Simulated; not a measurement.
The curium ion Cm2+, configuration [Rn] 5f8 (the NIST ground configuration).

All-electron calculation, Dirac Kohn-Sham, Slater X-alpha with alpha = 0.601, spin-unpolarised, spherical densities, point nucleus; open shells fill j = l - 1/2 first. Program: a radial shooting solver on a logarithmic mesh with Libxc functionals.

Energy parts (hartree):
| part | energy |
|---|---|
| total | -31291.7376 |
| kinetic | 39403.6795 |
| electron-nucleus | -81798.4604 |
| Hartree | 11546.3929 |
| exchange | -443.3496 |

Orbitals (lengths in bohr, moments of r in powers of bohr; r(90%) holds 90 % of the orbital's charge):
| orbital | occ. | eigenvalue (hartree) | <1/r> | <r> | r(90%) |
|---|---|---|---|---|---|
| 1s1/2 | 2 | -4720.087 | 133.2 | 0.01279 | 0.0238 |
| 2s1/2 | 2 | -895.6999 | 33.96 | 0.05288 | 0.0840 |
| 2p1/2 | 2 | -864.5393 | 33.81 | 0.04258 | 0.0725 |
| 2p3/2 | 4 | -690.7178 | 23.92 | 0.05338 | 0.0868 |
| 3s1/2 | 2 | -229.2007 | 12.27 | 0.1380 | 0.204 |
| 3p1/2 | 2 | -215.1030 | 12.16 | 0.1294 | 0.196 |
| 3p3/2 | 4 | -174.6304 | 9.533 | 0.1488 | 0.223 |
| 3d3/2 | 4 | -152.7662 | 9.439 | 0.1279 | 0.199 |
| 3d5/2 | 6 | -144.7690 | 8.936 | 0.1336 | 0.206 |
| 4s1/2 | 2 | -59.96976 | 5.263 | 0.2990 | 0.428 |
| 4p1/2 | 2 | -53.56444 | 5.145 | 0.2966 | 0.430 |
| 4p3/2 | 4 | -42.78839 | 4.240 | 0.3345 | 0.483 |
| 4d3/2 | 4 | -32.73475 | 4.066 | 0.3295 | 0.488 |
| 4d5/2 | 6 | -30.78744 | 3.888 | 0.3406 | 0.503 |
| 4f5/2 | 6 | -17.54274 | 3.638 | 0.3260 | 0.503 |
| 4f7/2 | 8 | -17.01822 | 3.571 | 0.3314 | 0.511 |
| 5s1/2 | 2 | -13.83674 | 2.368 | 0.6145 | 0.867 |
| 5p1/2 | 2 | -11.27211 | 2.253 | 0.6362 | 0.905 |
| 5p3/2 | 4 | -8.57757 | 1.910 | 0.7172 | 1.02 |
| 5d3/2 | 4 | -4.85431 | 1.688 | 0.7941 | 1.16 |
| 5d5/2 | 6 | -4.45546 | 1.618 | 0.8226 | 1.20 |
| 5f5/2 | 6 | -0.53835 | 1.055 | 1.290 | 2.12 |
| 5f7/2 | 2 | -0.49202 | 1.018 | 1.343 | 2.23 |
| 6s1/2 | 2 | -2.33965 | 0.9827 | 1.365 | 1.94 |
| 6p1/2 | 2 | -1.59864 | 0.8654 | 1.530 | 2.21 |
| 6p3/2 | 4 | -1.18475 | 0.7168 | 1.798 | 2.61 |

The highest occupied level is 5f7/2 at -13.389 eV. For comparison, the ionisation energy in NIST's Atomic Spectra Database is 20.1 eV (semi-empirical). In exact Kohn-Sham theory the highest level is minus the ionisation energy, but local and semilocal functionals leave it too shallow, through self-interaction and a potential that decays too fast; potentials with the right tail come closer. Summed over all electrons, <r^2> = 57.11 bohr^2, which gives a Langevin (diamagnetic) susceptibility term of -45.2 x 10^-6 cm^3/mol. The density falls to 0.001 e/bohr^3 at r = 3.75 bohr.

Beside tabulated values, note that spin-unpolarised runs miss the spin-polarisation part of the exchange energy of open shells.

The calculation behind this took 0.24 s of wall time on one thread (processor not recorded).
